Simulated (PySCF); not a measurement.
Electron correlation in Ru (ruthenium, neutral)

[Kr] 4d8, high-spin 3F determinant (an excited configuration). Computed with PySCF 2.14 in x2c-TZVPPall, with scalar relativity by spin-free X2C-1e. Frozen: [Ar] 3d10; 16 electrons correlated.

| level | correlation energy (mhartree) |
| --- | --- |
| CCSD | -508.60 |
| (T) | -18.73 |
| CCSD(T) | -527.33 |

Diagnostics: T1 = 0.0088, D1 = 0.0200, largest double amplitude 0.023.

Cost of the coupled-cluster step: about 40 core-seconds, for 16 correlated electrons.

This basis was not built for core-valence correlation, so the inner-shell part is incomplete.
